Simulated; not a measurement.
Frontier orbitals of C3H2F4, SMILES `F/C=C/C(F)(F)F`.

Z-matrix (Å, degrees):
```
C
F 1 1.341
F 1 1.339 2 107.3
C 1 1.485 2 111.3 3 -123.7
F 1 1.341 2 106.6 3 114.8
C 4 1.319 1 121.6 2 120.6
H 4 1.082 1 116.6 2 -59.4
F 6 1.326 4 121.5 1 180.0
H 6 1.083 4 125.3 1 0.0
```

Charge 0, multiplicity 1. Geometry: relaxed with PBE0-D4/def2-TZVP. Basis def2-TZVPP.

Orbital energies of one run (eV). Highest occupied ones, from the top: -8.37, -11.02, -11.35, -11.55, -12.06, -12.15, -13.10, -13.20, -13.59, -13.68, -15.12, -16.22, -16.54, -16.69. Empty: -0.96, 1.36, 1.84, 2.22, 3.15, 3.65.

(1) Which functional gave them?
A. r2SCAN
B. ωB97X-V
C. BHLYP
D. B3LYP

## Answers

(1) D. HOMO energies: B3LYP -8.37, BHLYP -9.80, ωB97X-V -10.97, r2SCAN -7.53 eV.

B3LYP here is the variant with VWN-RPA as its local correlation; programs differ in this.

Wall time of a run on this molecule: PBE0-D4/def2-TZVP vibrational analysis, 76 s. It ran on one NVIDIA H100 GPU, with 2 threads (processor not recorded). Shared GPU; development build.
